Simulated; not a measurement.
Energy difference R1 → P1, each structure at its B3LYP-D3(BJ)/def2-TZVP stationary point, reached from a drawn start; harmonic modes at that level show minima.
R1, H2O3S (SMILES O=S(O)O) (charge 0, multiplicity 1):
```xyz
6

O      1.1465    -0.3478     0.7522
S     -0.2628     0.4683     0.6530
O     -0.0789     1.4461    -0.4114
O     -1.2386    -0.6827     0.0324
H      1.6281    -0.2438    -0.0872
H     -1.1942    -0.6401    -0.9390
```
P1, H2O3S (SMILES O=[SH](=O)O) (charge 0, multiplicity 1, Z-matrix in Å and degrees):
```
S
O 1 1.4218
O 1 1.4304 2 123.27
O 1 1.5990 2 107.38 3 -126.85
H 4 0.9699 1 109.02 2 146.37
H 1 1.3506 2 107.85 4 -105.87
```

P less R. No zero-point or thermal terms. One arrangement of each flexible species, with no search for the lowest.

Programs: an electronic-structure code with Gaussian orbitals. Each number belongs to the level named beside it.

Q: One of these levels gives 4.12 kcal/mol for the reaction energy. Which one is it?
(A) BHLYP/def2-TZVPPD
(B) PBE/def2-TZVPPD
(C) HF/aug-cc-pV(Q+d)Z
(D) HF/aug-cc-pV(T+d)Z

A: C, HF/aug-cc-pV(Q+d)Z. The others give 4.77 (HF/aug-cc-pV(T+d)Z), 8.35 (PBE/def2-TZVPPD), 6.75 (BHLYP/def2-TZVPPD)
